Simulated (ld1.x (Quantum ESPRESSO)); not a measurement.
## Pseudopotential generation for francium (Fr): PAW, PBEsol, scalar-relativistic.

Input for ld1.x (Quantum ESPRESSO) 7.5:

```
&input
   title='Fr', zed=87., rel=1, dft='PBESOL', iswitch=3,
   config='[Rn] 6d0 7s0.5 7p0.5',
   nld=3, rlderiv=4.85, eminld=-4.0, emaxld=5.0, deld=0.02
 /
 &inputp
   pseudotype=3, lpaw=.true., tm=.true., lloc=-1, rcloc=3.95,
   nlcc=.true., rcore=3.25,
   which_augfun='GAUSS', rmatch_augfun=2.20,
   file_pseudopw='Fr.UPF', file_wfcaegen='ae.wfc', file_wfcncgen='nc.wfc', file_beta='beta', file_chi='chi', file_wfcusgen='us.wfc'
 /
6
6S  1  0   2.00   0.00  2.45  3.10  0.0
7S  2  0   0.50   0.00  2.45  3.10  0.0
6P  2  1   6.00   0.00  2.95  3.50  0.0
7P  3  1   0.50   0.00  2.95  3.50  0.0
6D  3  2   0.00   0.00  3.70  4.45  0.0
6D  3  2   0.00   0.60  3.70  4.45  0.0
 &test
   configts(1)='6s2 6p6 6d0 7s0.5 7p0.5'
 /
```

Command:

```bash
ld1.x < Fr.in > Fr.out
```

Resulting log (shortened: banner, matrices, multipoles, cross overlaps and the repeated all-electron block are left out):

```
Program LD1 v.7.5
     --------------------------- All-electron run ----------------------------

     Fr
     scalar relativistic calculation

     atomic number is 87.00
     dft =PBESOL   lsd =0 sic =0 latt =0  beta=0.20 tr2=1.0E-14
     Exchange-correlation= PBESOL
                           (   1   4  10   8   0   0   0)
     mesh =1287 r(mesh) = 100.39294 a.u. xmin = -7.00 dx = 0.01250
     1 Ry =  13.60569312 eV, c = 137.03599908

     n l     nl                  e(Ry)          e(Ha)          e(eV)
     1 0     1S 1( 2.00)     -7451.8416     -3725.9208   -101387.4700
     2 0     2S 1( 2.00)     -1363.2837      -681.6418    -18548.4196
     2 1     2P 1( 6.00)     -1152.0003      -576.0002    -15673.7632
     3 0     3S 1( 2.00)      -336.3118      -168.1559     -4575.7554
     3 1     3P 1( 6.00)      -276.7980      -138.3990     -3766.0283
     4 0     4S 1( 2.00)       -81.3827       -40.6913     -1107.2679
     4 1     4P 1( 6.00)       -61.9118       -30.9559      -842.3523
     3 2     3D 1(10.00)      -220.8163      -110.4081     -3004.3582
     5 0     5S 1( 2.00)       -16.3589        -8.1794      -222.5735
     5 1     5P 1( 6.00)       -10.6049        -5.3024      -144.2868
     4 2     4D 1(10.00)       -40.8627       -20.4314      -555.9656
     6 0     6S 1( 2.00)        -2.1547        -1.0774       -29.3167
     5 2     5D 1(10.00)        -4.2921        -2.1460       -58.3969
     4 3     4F 1(14.00)       -18.0078        -9.0039      -245.0088
     6 1     6P 1( 6.00)        -0.9557        -0.4779       -13.0036
     6 2     6D 1( 0.00)        -0.0464        -0.0232        -0.6318
     7 0     7S 1( 0.50)        -0.1879        -0.0939        -2.5563
     7 1     7P 1( 0.50)        -0.0714        -0.0357        -0.9720

     final scf error:  4.1E-15 reached in  26 iterations

     Etot =  -48504.784131 Ry,  -24252.392065 Ha, -659941.207877 eV

     Ekin =   55887.744412 Ry,   27943.872206 Ha,  760391.499807 eV
     Encl = -121893.512021 Ry,  -60946.756011 Ha,-1658445.718242 eV
     Eh   =   18344.386720 Ry,    9172.193360 Ha,  249588.096243 eV
     Exc  =    -843.403242 Ry,    -421.701621 Ha,  -11475.085685 eV

     normalization and overlap integrals

     s(1S/1S) =  1.000000  <r> =   0.0148  <r2> =    0.0003  r(max) =   0.0090
     s(2S/2S) =  1.000000  <r> =   0.0622  <r2> =    0.0046  r(max) =   0.0528
     s(2P/2P) =  1.000000  <r> =   0.0572  <r2> =    0.0040  r(max) =   0.0443
     s(3S/3S) =  1.000000  <r> =   0.1605  <r2> =    0.0295  r(max) =   0.1491
     s(3P/3P) =  1.000000  <r> =   0.1635  <r2> =    0.0310  r(max) =   0.1491
     s(4S/4S) =  1.000000  <r> =   0.3502  <r2> =    0.1383  r(max) =   0.3317
     s(4P/4P) =  1.000000  <r> =   0.3752  <r2> =    0.1598  r(max) =   0.3531
     s(3D/3D) =  1.000000  <r> =   0.1484  <r2> =    0.0258  r(max) =   0.1220
     s(5S/5S) =  1.000000  <r> =   0.7495  <r2> =    0.6281  r(max) =   0.7023
     s(5P/5P) =  1.000000  <r> =   0.8475  <r2> =    0.8071  r(max) =   0.7859
     s(4D/4D) =  1.000000  <r> =   0.3915  <r2> =    0.1765  r(max) =   0.3576
     s(6S/6S) =  1.000000  <r> =   1.7602  <r2> =    3.4743  r(max) =   1.5826
     s(5D/5D) =  1.000000  <r> =   1.0345  <r2> =    1.2223  r(max) =   0.9018
     s(4F/4F) =  1.000000  <r> =   0.3972  <r2> =    0.1864  r(max) =   0.3156
     s(6P/6P) =  1.000000  <r> =   2.2486  <r2> =    5.7349  r(max) =   1.9330
     s(6D/6D) =  1.000000  <r> =   6.5829  <r2> =   54.5599  r(max) =   3.9416
     s(7S/7S) =  1.000000  <r> =   5.4841  <r2> =   34.3945  r(max) =   4.4664
     s(7P/7P) =  1.000000  <r> =   8.3115  <r2> =   78.3138  r(max) =   7.1821

     ------------------------ End of All-electron run ------------------------

     --------------------- Generating PAW atomic setup --------------------

      Generating local potential from pseudized AE potential:
      Matching radius rcloc =   3.9500

      Local pseudo, rcloc= 3.991 Estimated cut-off energy=     1.56 Ry

      Computing core charge for nlcc:

       r > 3.27 : true rho core
       r < 3.27 : rho core = a sin(br)/r    a=   0.01  b=   0.89

      Integrated core pseudo-charge :   0.03
      Wfc-us  6S rcutus= 3.108  Estimated cut-off energy=     5.87 Ry
      Wfc-us  7S rcutus= 3.108  Estimated cut-off energy=    11.93 Ry
      Wfc-us  6P rcutus= 3.522  Estimated cut-off energy=     6.88 Ry
      Wfc-us  7P rcutus= 3.522  Estimated cut-off energy=    12.63 Ry
      Wfc-us  6D rcutus= 4.411  Estimated cut-off energy=     5.72 Ry
      Wfc-us  6D rcutus= 4.411  Estimated cut-off energy=     9.98 Ry

     Required augmentation: GAUSS   radius:    2.200000
     Message from routine us2paw:
     GAUSS augmentation functions are ususally harder than BESSEL; use BESSEL instead unless you have discontinuity in local potential

     Estimated PAW energy = -873.052008 Ryd

     ------------------- End of pseudopotential generation -------------------

     Computing logarithmic derivative in   4.84458
     Computing logarithmic derivative in   4.84458
     Computing the partial wave expansion
     R is outside the sphere for l=    0 j= 0.00
     R is outside the sphere for l=    0 j= 0.00
     R is outside the sphere for l=    1 j= 0.00
     R is outside the sphere for l=    1 j= 0.00
     R is outside the sphere for l=    2 j= 0.00
     R is outside the sphere for l=    2 j= 0.00

     ---------------------- Testing the pseudopotential ----------------------

     Fr
     scalar relativistic calculation

     atomic number is 87.00   valence charge is  9.00
     dft = SLA  PW   PSX  PSC   lsd =0 sic =0 latt =0  beta=0.20 tr2=1.0E-14
     mesh =1287 r(mesh) = 100.39294 xmin = -7.00 dx = 0.01250

     n l     nl             e AE (Ry)        e PS (Ry)    De AE-PS (Ry)
     1 0     6S   1( 2.00)       -2.15474       -2.15473       -0.00001
     2 1     6P   1( 6.00)       -0.95575       -0.95574       -0.00001
     3 2     6D   1( 0.00)       -0.04643       -0.04643       -0.00000
     2 0     7S   1( 0.50)       -0.18788       -0.18788       -0.00000
     3 1     7P   1( 0.50)       -0.07144       -0.07144       -0.00000

     eps = 9.2E-15  iter = 90

     Etot =  -48504.784131 Ry,  -24252.392065 Ha, -659941.207877 eV
     Etotps =  -873.052007 Ry,    -436.526004 Ha,  -11878.477692 eV

     Ekin =      85.999704 Ry,      42.999852 Ha,    1170.085588 eV
     Encl =    -145.706198 Ry,     -72.853099 Ha,   -1982.433821 eV
     Ehrt =      30.057750 Ry,      15.028875 Ha,     408.956518 eV
     Ecxc =    -843.403263 Ry,    -421.701632 Ha,  -11475.085977 eV
     (Ecc =      -0.003199 Ry,      -0.001599 Ha,      -0.043519 eV)

     ---------------------- End of pseudopotential test ----------------------
```

Generation and configuration tests took about 17 s on one core of a shared server CPU.
